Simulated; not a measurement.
Valence configurations of Lr III (all share [Rn]). All-electron calculation, scalar-relativistic Kohn-Sham, PBE, spin-polarised, spherical densities, point nucleus; open shells are filled with parallel spins first (spin-orbit coupling, left out, can overturn this in heavy ions). Program: a radial shooting solver on a logarithmic mesh with Libxc functionals. Energies are relative to 5f14 7s1; eigenvalues in eV for spin up.

valence           E (eV)  moment (Bohr magnetons)    e(5f)    e(6d)    e(7p)    e(7s)
5f14 7s1           0.000                        1  -28.238        -        -  -18.670
5f13.5 7s1.5       5.765                        1  -31.919        -        -  -19.416
5f14 6d0.5 7s0.5   1.449                        1  -27.462  -15.313        -  -18.252
5f13 7s1 7p1      19.487                        3  -37.474        -  -14.102  -21.786
5f14 6d1           2.935                        1  -26.708  -14.841        -        -
5f12 7s2 7p1      38.436                        3  -45.289        -  -14.874  -23.208
5f13 6d1 7s1      13.918                        3  -33.911  -17.733        -  -19.929
5f12 6d2 7s1      30.879                        5  -39.589  -19.504        -  -20.965
5f13.5 7s1 7p0.5   8.950                        2  -32.830        -  -13.029  -20.272
5f13 7s2          12.693                        1  -35.693        -        -  -20.133

NIST lists [Rn] 5f14 7s1 as the ground configuration; this level of theory agrees among the configurations tried. The energies are those of spherical high-spin densities, not of single terms.

Cost: 10 timed runs behind this needed 0.51 to 0.55 s of wall time each (median 0.53 s), on one thread (processor not recorded).
